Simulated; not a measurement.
Input:

Input:
```yaml
crystal:
  periodic: [false, false, false]
  atoms:
    - {symbol: Ta, position_ang: [-0.00000000, -0.00000000, -0.16506732]}
    - {symbol: O, position_ang: [0.00000000, 0.00000000, 1.50623933]}
basis:
  gaussian:
    orbitals: def2-TZVPD
hamiltonian:
  xc: {name: revPBE}
total_charge: 1
magnetization: {spin_polarized: true, initial_magnetization: 2}
output: {forces: true}
```

Task: Predict the final energy.

Result: -131.99179 Eh (revPBE/def2-TZVPD). The basis has 83 functions.
